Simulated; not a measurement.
Program: an electronic-structure code.

The input (input.yaml):

```yaml
crystal:
  lattice:
    - [0.0, 5.43, 5.43]
    - [5.43, 0.0, 5.43]
    - [5.43, 5.43, 0.0]
  atoms:
    - { symbol: Si, position: [0.02244838, 0.02641023, -0.09431172] }
    - { symbol: Si, position: [0.13370707, 0.14605049, 0.0693359] }
    - { symbol: Si, position: [-0.03654346, -0.05890394, 0.42631376] }
    - { symbol: Si, position: [0.05450167, 0.15889082, 0.52359724] }
    - { symbol: Si, position: [0.02756793, 0.52838371, -0.01270778] }
    - { symbol: Si, position: [0.18986669, 0.57049408, 0.13543823] }
    - { symbol: Si, position: [-0.00109783, 0.49048794, 0.54080614] }
    - { symbol: Si, position: [0.1691076, 0.59201495, 0.6400032] }
    - { symbol: Si, position: [0.50510186, 0.02602337, 0.02151207] }
    - { symbol: Si, position: [0.58931937, 0.17807634, 0.15181161] }
    - { symbol: Si, position: [0.41865842, -0.0107919, 0.58444952] }
    - { symbol: Si, position: [0.61882729, 0.12282356, 0.61997349] }
    - { symbol: Si, position: [0.53662015, 0.52425931, 0.0755479] }
    - { symbol: Si, position: [0.68847873, 0.65340883, 0.14538442] }
    - { symbol: Si, position: [0.55440251, 0.48579306, 0.53271564] }
    - { symbol: Si, position: [0.60630739, 0.63768996, 0.69817936] }
    - { symbol: Al, position: [0.80329902, 0.79865054, 0.31398343], spin: 1.0 }
magnetization:
  spin_polarized: true
basis:
  ecutwfc: 420.0
kpoints:
  mp_grid: { grid: [2, 2, 2] }
hamiltonian:
  xc: pbe
  pseudopotentials: { kind: paw, paw: { folder: soft_1 } }
scf:
  occupations: { method: fermi_dirac, width: 0.02 }
  lower_state_search: "off"
  max_iter: 70
md:
  timestep: -0.5
  n_steps: 25
  ensemble: nvt_nose_hoover
  temperature: 1260.0
  initial_velocities: maxwell_boltzmann
  seed: 991383
  nose_hoover: { tau: 200.0, chain_length: 1 }
```

Command:

```bash
$ dft run input.yaml --threads 1 --pin off --max-ram 3072MiB --backend cpu --events-out ev --progress --plain --runs-dir out
```

Q: What does the program answer?

A: The program refused the input.

```
Error: invalid value for `md.timestep`: must be finite and > 0; got -0.5 fs
```

Timing: the PBE dynamics run behind this (17 atoms in its input) lasted 0.02 s of wall time on one thread of Arm Neoverse V2. The host was shared with other jobs. The program was a development build.
